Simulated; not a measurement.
`B[SiH](F)S` + NH₃ → `B[SiH](N)F` + H₂S  (ligand exchange at the Si–S bond)

Computed with an electronic-structure code on PBE0-D4/def2-TZVP structures; ΔE is electronic, products minus reactants. CBS: MP2 limit from def2 TZ/QZ plus the TZ coupled-cluster correction, frozen cores. This one scheme is used for every species. DFT in def2-TZVPP. B3LYP here is the variant with VWN-RPA as its local correlation; programs differ in this. One conformer a species, not always the lowest. Close contacts that the SMILES don't draw, and that count in the energies: S···B 2.08 Å in `B[SiH](F)S`.

(1) Is it downhill or uphill in electronic energy at CCSD(T)/CBS, and by how much? (Best estimate.)

(2) What do these levels give: BLYP-D4, PBE0-D4, r2SCANh-D4, r2SCAN0-D4, ωB97M-V, B2PLYP, PBE0, B3LYP, CAM-B3LYP, LC-ωPBE, CCSD/def2-SVP, CCSD(T)/def2-SVP? (Best estimate.)

Largest T1 diagnostic among the species: 0.013.

Results:

(1) Computed: Uphill: ΔE = +0.05 eV.

(2) Computed: BLYP-D4 0.13, PBE0-D4 0.29, r2SCANh-D4 0.23, r2SCAN0-D4 0.19, ωB97M-V 0.11, B2PLYP 0.01, PBE0 0.27, B3LYP -0.01, CAM-B3LYP -0.09, LC-ωPBE 0.10, CCSD/def2-SVP -0.04, CCSD(T)/def2-SVP 0.05 eV.

From PBE to PBE0 (25 % exact exchange), in def2-TZVPP and without D4, ΔE moves by −0.14 eV. In def2-TZVPP, CCSD(T) changes the Hartree–Fock value by +0.67 eV (the triples alone add +0.12 eV) and MP2 changes it by +0.77 eV. The D4 term adds +0.05 eV with B3LYP and +0.02 eV with PBE0; it sums over pairs of atoms, weighted by their polarisabilities, and B3LYP, whose exchange is more repulsive, gets the larger term.

Wall-clock times of runs on species here (3 to 9 atoms): BLYP-D4/def2-TZVPP single point (4 runs), 0.2 to 1.9 s each; LC-wPBE/def2-TZVPP single point (3 runs), 0.75 to 2.7 s each; wB97M-V/def2-TZVPP single point (4 runs), 0.7 to 9.5 s each; PBE0-D4/def2-TZVP vibrational analysis (4 runs), 2.9 to 91 s each. They ran on 2 threads of various AMD EPYC and Intel Xeon processors (where recorded). Some hosts were shared with other jobs. The program was a development build.
